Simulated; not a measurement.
Results of a calculation; reference values are marked as such.
Question: Cn, configuration [Rn] 5f14 6d10 7s1 7d1 (a chosen configuration; the ground configuration is not known). Code: a radial shooting solver on a logarithmic mesh with Libxc functionals. Model: scalar-relativistic Kohn-Sham, SCAN, spin-polarised, spherical densities, finite nucleus; open shells are filled with parallel spins first (spin-orbit coupling, left out, can overturn this in heavy ions); meta-GGA in the generalised Kohn-Sham scheme; Fermi nuclear charge, rms radius 6.07 fm (estimated from 0.836 A^(1/3) + 0.57 fm). Some entries of the table are withheld. Estimate them.

orbital,occ.,eigenvalue (Ry),<r> (bohr)
1s up,1,-14136.45,0.009808
1s down,1,-14136.45,0.009808
2s up,1,-2881.177,0.04117
2s down,1,-2881.177,0.04117
2p up,3,-2164.517,0.04155
2p down,3,-2164.516,0.04155
3s up,1,-773.4269,0.1075
3s down,1,-773.4266,0.1075
3p up,3,-581.8528,0.1172
3p down,3,-581.8526,0.1172
3d up,5,-465.1591,0.1083
3d down,5,-465.1585,0.1083
4s up,1,-221.4969,0.2294
4s down,1,-221.4965,0.2294
4p up,3,-159.4444,0.2574
4p down,3,-159.4438,0.2574
4d up,5,-114.8550,0.2661
4d down,5,-114.8540,0.2661
4f up,7,-73.54870,0.2528
4f down,7,-73.54737,0.2528
5s down,1,-57.47599,0.4540
5s up,1,-57.47224,0.4540
5p down,3,-36.94492,0.5241
5p up,3,-36.94111,0.5241
5d down,5,-20.68354,0.5909
5d up,5,-20.68262,0.5909
6s down,1,-10.39993,0.9331
6s up,1,-10.37325,0.9310
5f up,7,-5.83339,(1)
5f down,7,-5.82965,(2)
6p down,3,-5.00671,1.171
6p up,3,-4.96617,1.170
7s up,1,-1.11984,2.362
6d up,5,-1.07159,1.714
6d down,5,-1.06289,1.687
7d up,1,-0.05157,(3)

Answer: 
(1) 5f up <r> (bohr): 0.7088
(2) 5f down <r> (bohr): 0.7090
(3) 7d up <r> (bohr): 10.62

Cost: the run behind this took 0.38 s (wall time) on one thread (processor not recorded).
